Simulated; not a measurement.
Two members of one family (Series VX3L3), computed with an electronic-structure code in the gas phase. HOMO and LUMO are taken over both spins. Binding counts from free atoms in the multiplicity of their measured ground term, without zero-point energy. Singlets are spin-restricted. The spins of the ions were chosen, not always searched. Names give formal oxidation states. A dash marks a value that wasn't run or was left out as unsound. The structures are stationary points that may keep the symmetry of their start. Remarks come from the PBE and PBE0 runs and from stability tests at other levels; not every state was tested. HOMO above LUMO (over both spins in singlets and doublets, within one spin in higher multiplets; at PBE or PBE0), or a gap under 0.15 eV within one spin, warns that the state may not be the lowest or that an electron is smeared out.

First: fac-VBr3(py)3 (triplet, charge 0, PBE-D4/def2-SVP geometry; oxidised ion doublet).

| atom | x (Å) | y (Å) | z (Å) |
| --- | --- | --- | --- |
| V1 | -1.250 | 0.787 | 1.307 |
| Br2 | -3.298 | 1.860 | 0.530 |
| N3 | 0.673 | -0.187 | 1.420 |
| C4 | 1.349 | -0.626 | 0.331 |
| C5 | 2.600 | -1.242 | 0.412 |
| C6 | 3.189 | -1.417 | 1.674 |
| C7 | 2.491 | -0.967 | 2.803 |
| C8 | 1.242 | -0.358 | 2.642 |
| H9 | 0.858 | -0.472 | -0.641 |
| H10 | 3.100 | -1.577 | -0.507 |
| H11 | 4.175 | -1.898 | 1.774 |
| H12 | 2.906 | -1.079 | 3.816 |
| H13 | 0.657 | 0.012 | 3.496 |
| Br14 | -2.137 | -0.576 | 3.140 |
| N15 | -0.176 | 1.938 | -0.288 |
| C16 | -0.673 | 2.116 | -1.533 |
| C17 | 0.014 | 2.804 | -2.539 |
| C18 | 1.276 | 3.346 | -2.252 |
| C19 | 1.789 | 3.176 | -0.959 |
| C20 | 1.039 | 2.470 | -0.013 |
| H21 | -1.683 | 1.719 | -1.711 |
| H22 | -0.449 | 2.918 | -3.530 |
| H23 | 1.840 | 3.899 | -3.018 |
| H24 | 2.764 | 3.594 | -0.670 |
| H25 | 1.387 | 2.351 | 1.023 |
| Br26 | -0.521 | 2.536 | 2.873 |
| N27 | -1.750 | -0.966 | -0.004 |
| C28 | -1.331 | -2.196 | 0.381 |
| C29 | -1.595 | -3.356 | -0.354 |
| C30 | -2.334 | -3.260 | -1.541 |
| C31 | -2.793 | -1.995 | -1.931 |
| C32 | -2.485 | -0.885 | -1.137 |
| H33 | -0.799 | -2.244 | 1.341 |
| H34 | -1.230 | -4.324 | 0.018 |
| H35 | -2.562 | -4.155 | -2.141 |
| H36 | -3.402 | -1.857 | -2.837 |
| H37 | -2.884 | 0.113 | -1.375 |

| level | HOMO (eV) | LUMO (eV) | gap (eV) | vertical IE (eV) | binding per atom (eV) |
| --- | --- | --- | --- | --- | --- |
| PBE-D4/def2-SVP | -3.97 | -3.59 | 0.38 | – | – |
| PBE-D4/def2-TZVP | -4.14 | -3.74 | 0.39 | 6.25 | – |
| r2SCAN-D4/def2-TZVP | -4.58 | -3.67 | 0.91 | 6.60 | – |
| B3LYP-D4/6-31G | -5.41 | -2.44 | 2.97 | – | 4.66 |
| PBE0-D4/def2-SVP | -5.82 | -2.38 | 3.45 | – | 4.90 |

Metal–donor distances: 3 × Br 2.44 to 2.46 Å, 3 × N 2.16 to 2.25 Å. Remarks: HOMO above LUMO (singlet), restricted SCF unstable in HF (singlet).

Second: fac-VBr3(THF)3 (triplet, charge 0, PBE-D4/def2-SVP geometry; oxidised ion doublet).

Cartesian coordinates in Å:
```
V 1.1586 -0.8788 -0.6894
Br 2.9877 -1.7374 0.6860
O -0.7441 -0.1131 -1.5280
C -2.0091 -0.6123 -1.0069
C -3.0364 -0.2926 -2.0855
C -2.2073 -0.4970 -3.3587
C -0.8693 0.1182 -2.9727
H -2.1943 -0.1245 -0.0310
H -1.9109 -1.7093 -0.8579
H -3.9243 -0.9524 -2.0232
H -3.3834 0.7594 -2.0053
H -2.0737 -1.5803 -3.5602
H -2.6445 -0.0230 -4.2591
H 0.0079 -0.3373 -3.4666
H -0.8452 1.2178 -3.1366
Br 0.5639 -2.9667 -1.8153
O 1.2495 1.1343 0.2261
C 0.5165 2.2350 -0.3854
C 1.1739 3.4996 0.1514
C 2.6392 3.0594 0.2432
C 2.5134 1.6388 0.7757
H -0.5539 2.1219 -0.1229
H 0.6332 2.1551 -1.4882
H 1.0124 4.3683 -0.5163
H 0.7766 3.7585 1.1552
H 3.0981 3.0382 -0.7667
H 3.2595 3.7011 0.8980
H 3.3189 0.9525 0.4567
H 2.4310 1.6082 1.8847
Br 2.4994 0.1102 -2.4776
O -0.1133 -1.3146 1.0694
C 0.0362 -0.5114 2.2765
C -0.5578 -1.3584 3.3948
C -0.1665 -2.7697 2.9434
C -0.4081 -2.7030 1.4423
H -0.4725 0.4583 2.1090
H 1.1211 -0.3348 2.4378
H -0.1523 -1.0801 4.3876
H -1.6629 -1.2489 3.4329
H 0.9103 -2.9502 3.1395
H -0.7527 -3.5744 3.4290
H 0.2437 -3.3608 0.8387
H -1.4685 -2.9037 1.1758
```

Problem. Estimate the same table for the second.

Solution. 
```tsv
level	HOMO (eV)	LUMO (eV)	gap (eV)	vertical IE (eV)	binding per atom (eV)
PBE-D4/def2-SVP	-3.96	-3.60	0.35	–	–
PBE-D4/def2-TZVP	-4.11	-3.76	0.35	6.49	–
r2SCAN-D4/def2-TZVP	-4.81	-3.83	0.98	6.95	–
B3LYP-D4/6-31G	-5.87	-2.71	3.17	–	4.07
PBE0-D4/def2-SVP	-6.29	-2.68	3.61	–	4.24
```

Metal–donor distances: 3 × Br 2.44 to 2.45 Å, 3 × O 2.21 to 2.22 Å. Remarks: HOMO above LUMO (singlet), restricted SCF unstable in HF (singlet), spin-contaminated (⟨S²⟩ up to 0.83) (+1 doublet).

Wall times with 37 to 43 atoms in the input: PBE-D4/def2-SVP single point (2 runs), 5.5 to 13 s each; PBE0-D4/def2-SVP single point (2 runs), 7.5 to 17 s each; PBE-D4/def2-TZVP single point (5 runs), 9.5 to 25 s each; r2SCAN-D4/def2-TZVP single point (5 runs), 11 to 29 s each; PBE0-D4/def2-TZVP single point (2 runs), 21 s each; B3LYP-D4/6-31G single point (2 runs), 10 to 36 s each; PBE-D4/def2-SVP relaxation (2 runs), 46 to 62 s each. They ran on one NVIDIA H100 GPU, with 2 to 4 threads of AMD EPYC 7R13. Launch command of the longest: `dft run in.yaml --threads 2 --pin off --events-out ev --progress --plain --max-ram 32768MiB --backend cuda --devices 0, --max-vram 18GiB`. Each time covers all that its run computed. The hosts and some GPUs were shared, so the times are rough. The program was a development build.
